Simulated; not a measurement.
All-electron atom: Th LXXVI in [Ne] 3s2 3p3.

Calculated with a radial shooting solver on a logarithmic mesh with Libxc functionals: Dirac Kohn-Sham, PBE, spin-unpolarised, spherical densities, point nucleus; open shells are shared between the two j in proportion to 2j + 1.

Energy parts (eV):
total: -523642.70
kinetic: 667492.88
electron-nucleus: -1227875.52
Hartree: 42529.00
exchange-correlation: -5789.07

Orbitals (lengths in bohr, moments of r in powers of bohr; r(max) is where P^2 peaks):
| orbital | occ. | eigenvalue (eV) | <r^4> | r(max) |
|---|---|---|---|---|
| 1s1/2 | 2 | -116744.9 | 2.189e-07 | 0.008433 |
| 2s1/2 | 2 | -26977.49 | 0.00002861 | 0.04990 |
| 2p1/2 | 2 | -26317.31 | 0.00001638 | 0.03580 |
| 2p3/2 | 4 | -22805.36 | 0.00002934 | 0.04434 |
| 3s1/2 | 2 | -10826.02 | 0.0007947 | 0.1354 |
| 3p1/2 | 1 | -10584.35 | 0.0006505 | 0.1249 |
| 3p3/2 | 2 | -9634.750 | 0.0009499 | 0.1398 |

The highest occupied level is 3p3/2 at -9634.8 eV. For comparison, the ionisation energy in NIST's Atomic Spectra Database is 9690 eV (theoretical). In exact Kohn-Sham theory the highest level is minus the ionisation energy, but local and semilocal functionals leave it too shallow, through self-interaction and a potential that decays too fast; potentials with the right tail come closer. The density falls to 0.001 e/bohr^3 at r = 0.45 bohr.

Beside tabulated values, note that spin-unpolarised runs miss the spin-polarisation part of the exchange energy of open shells.

Time and hardware: the calculation behind this needed 0.05 s of wall time on one thread (processor not recorded).
